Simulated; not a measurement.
Results of a calculation; reference values are marked as such.
Species: Rf+. Configuration: [Rn] 5f14 6d1 7s2 (the NIST ground configuration). Level of theory: Dirac Kohn-Sham, PBE, spin-unpolarised, spherical densities, point nucleus; open shells are shared between the two j in proportion to 2j + 1 (a radial shooting solver on a logarithmic mesh with Libxc functionals). Some entries of the table are withheld. Estimate them.

| orbital | occ. | eigenvalue (eV) | <r> (bohr) |
|---|---|---|---|
| 1s1/2 | 2 | -157793.4 | 0.01119 |
| 2s1/2 | 2 | -30962.20 | 0.04609 |
| 2p1/2 | 2 | (1) | 0.03659 |
| 2p3/2 | 4 | (2) | 0.04864 |
| 3s1/2 | 2 | -8113.485 | 0.1211 |
| 3p1/2 | 2 | -7654.729 | 0.1129 |
| 3p3/2 | 4 | -5940.383 | 0.1344 |
| 3d3/2 | 4 | -5263.475 | 0.1151 |
| 3d5/2 | 6 | -4946.110 | 0.1211 |
| 4s1/2 | 2 | -2216.556 | 0.2607 |
| 4p1/2 | 2 | -2003.976 | 0.2574 |
| 4p3/2 | 4 | -1530.442 | 0.2977 |
| 4d3/2 | 4 | -1208.921 | 0.2904 |
| 4d5/2 | 6 | -1127.277 | 0.3016 |
| 4f5/2 | 6 | (3) | 0.2827 |
| 4f7/2 | 8 | (4) | 0.2880 |
| 5s1/2 | 2 | -531.0852 | 0.5249 |
| 5p1/2 | 2 | -441.7860 | 0.5389 |
| 5p3/2 | 4 | -314.9507 | 0.6224 |
| 5d3/2 | 4 | -187.8148 | 0.6733 |
| 5d5/2 | 6 | -169.3609 | 0.7009 |
| 6s1/2 | 2 | -85.4339 | 1.141 |
| 6p1/2 | 2 | -57.8204 | 1.258 |
| 6p3/2 | 4 | -37.2273 | 1.531 |
| 5f5/2 | 6 | -27.1204 | 0.9281 |
| 5f7/2 | 8 | -24.1367 | 0.9578 |
| 7s1/2 | 2 | -12.5051 | 3.028 |
| 6d3/2 | 0.4 | -10.0518 | 2.355 |
| 6d5/2 | 0.6 | -8.9449 | 2.532 |

Answer. 
(1) 2p1/2 eigenvalue (eV): -29938.70
(2) 2p3/2 eigenvalue (eV): -22728.17
(3) 4f5/2 eigenvalue (eV): -703.7329
(4) 4f7/2 eigenvalue (eV): -680.5362

The calculation behind this took 0.26 s of wall time on one thread (processor not recorded).
